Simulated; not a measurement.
Consider the cleavage of the Si–B bond: `OCB(F)[SiH2]Cl` + `N[Si](F)(F)Cl` → `F[Si](F)(Cl)N[SiH2]Cl` + `OCBF`.

Computed with an electronic-structure code on PBE0-D4/def2-TZVP structures; ΔE is electronic, products minus reactants. CCSD(T)/CBS is the MP2 limit (def2-TZVPP, def2-QZVPP) plus CCSD(T) − MP2 in def2-TZVPP, frozen cores. This one scheme is used for every species. DFT in def2-TZVPP. Each species was taken in one conformer, which may not be the lowest.

`OCB(F)[SiH2]Cl`:

```xyz
11

O    -1.091   -1.420   -0.583
C    -1.276   -0.551    0.518
B    -0.075    0.399    0.845
F    -0.142    1.138    1.944
Si    1.552    0.563   -0.381
Cl    0.776    0.825   -2.296
H    -0.898   -0.894   -1.365
H    -2.200    0.047    0.427
H    -1.448   -1.187    1.397
H     2.392   -0.661   -0.404
H     2.411    1.740   -0.104
```

`N[Si](F)(F)Cl`:

Cartesian coordinates in Å:
```
N 0.464 -0.756 0.634
Si -0.157 0.354 -0.460
F 1.021 1.263 -0.982
F -0.799 -0.429 -1.668
Cl -1.590 1.615 0.232
H -0.062 -1.571 0.902
H 1.122 -0.476 1.342
```

`F[Si](F)(Cl)N[SiH2]Cl`:

Z-matrix (Å, degrees):
```
Si
F 1 1.577
Cl 1 2.019 2 106.6
F 1 1.576 2 106.9 3 -117.9
N 1 1.690 2 112.5 3 123.7
Si 5 1.725 1 128.9 2 110.2
H 5 1.012 1 115.5 2 -78.0
Cl 6 2.053 5 112.1 1 88.5
H 6 1.478 5 108.1 1 -153.9
H 6 1.474 5 108.8 1 -30.5
```

`OCBF`:

Z-matrix (Å, degrees):
```
C
B 1 1.555
O 1 1.411 2 117.0
H 1 1.103 2 107.6 3 -124.2
H 1 1.103 2 107.6 3 124.3
F 2 1.328 1 118.7 3 -0.3
H 2 1.198 1 123.6 3 179.8
H 3 0.961 1 108.5 2 0.9
```

| level | ΔE (eV) |
| --- | --- |
| B2PLYP | -0.97 |
| SCS-MP2/def2-TZVPP | -1.04 |
| HF/def2-QZVPP | -1.12 |
| SCS-MP2/def2-QZVPP | -1.06 |

(1) What does CCSD(T)/CBS give? (Estimate.)

Largest T1 diagnostic among the species: 0.012.

Answers

(1) The calculation gave: -0.97 eV. The listed levels differ from it by 0.00, -0.07, -0.15, -0.09 eV.

In def2-TZVPP, CCSD(T) changes the Hartree–Fock value by +0.13 eV (the triples alone add +0.02 eV) and MP2 changes it by +0.05 eV. From PBE to PBE0 (25 % exact exchange), in def2-TZVPP and without D4, ΔE moves by −0.07 eV.

CCSD(T)/CBS has its own doubt, a few kJ/mol and more with outer-core shells, so smaller differences from it don't rank the levels.

Wall-clock times of runs on species here (7 to 11 atoms): PBE0-D4/def2-TZVPP single point (4 runs), 1.5 to 8.5 s each on 2 to 4 threads, plus one NVIDIA H100 GPU for one of the runs; MP2/def2-QZVPP single point, 33 s on 4 threads; CCSD(T)/def2-QZVPP single point (3 runs), 6.5 s to 2.6 min each on one NVIDIA H100 GPU, with 2 to 3 threads; PBE0-D4/def2-TZVP vibrational analysis (2 runs), 3.3 min each on 3 to 4 threads, plus one NVIDIA H100 GPU for one of the runs. They ran on AMD EPYC 7R13 or Arm Neoverse V1 (where recorded). Some hosts and some GPUs were shared with other jobs. The program was a development build.
